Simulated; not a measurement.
Sc3+, configuration [Ar]. All-electron calculation, Dirac Kohn-Sham, PBE, spin-unpolarised, spherical densities, point nucleus. Program: a radial shooting solver on a logarithmic mesh with Libxc functionals.

Unscreened Slater integrals over Kohn-Sham orbitals (cm^-1). Large and small components are both included.

integral          value
F0(3p3/2,3p3/2)  175070
F2(3p3/2,3p3/2)   88391
F0(3p3/2,3p1/2)  175600
G2(3p3/2,3p1/2)   88619
F0(3p3/2,3s1/2)  180800
G1(3p3/2,3s1/2)  120500
F0(3p3/2,2p3/2)  237460
F2(3p3/2,2p3/2)   45701
G0(3p3/2,2p3/2)   18079
G2(3p3/2,2p3/2)   18638
F0(3p1/2,3p1/2)  176140
F0(3p1/2,3s1/2)  181390
G1(3p1/2,3s1/2)  120910
F0(3p1/2,2p3/2)  238790
G2(3p1/2,2p3/2)   18667
F0(3s1/2,3s1/2)  187200
F0(3s1/2,2p3/2)  248480
G1(3s1/2,2p3/2)   20124
F0(2p3/2,2p3/2)  650850
F2(2p3/2,2p3/2)  304800

The calculation behind this took 0.06 s (wall time) on one thread (processor not recorded).
